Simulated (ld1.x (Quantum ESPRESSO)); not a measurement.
## Pseudopotential generation for Pu: RRKJ, LDA (PZ), scalar-relativistic.

plutonium (Pu), norm-conserving RRKJ (Kleinman–Bylander form), made with ld1.x (Quantum ESPRESSO) 7.5 (LDA (PZ), scalar-relativistic). Core [Xe] 4f14 5d10, reference 5f6 6s2 6p6 6d0 7s2 7p0. Waves: 6s (bound): rc 2.60 bohr; 6p (bound): rc 2.50 bohr; 6d (bound, empty): rc 2.80 bohr; 5f (bound): rc 1.75 bohr. Local part: all-electron potential smoothed inside 1.35 bohr (lloc = -1). Core correction: Bessel-smoothed model core, default radius (core density twice the valence density).

Occupied shells without a wave of their own: 7s. They enter only through the test configuration that unscreens the potential, and ld1.x also counts them in the model core charge.

Problem. Does this generation succeed?

Solution. No. ld1.x (Quantum ESPRESSO) 7.5 stopped with "run_pseudo: Errors in PS-KS equation": the pseudo-atom solver did not find the valence states with the expected number of nodes, which is the usual sign of a ghost state. Before that it printed "Warning: n=2, l=0 expected 1 nodes, found 2".

Run time: the run behind this lasted 0.6 s of wall time on one thread (processor not recorded).
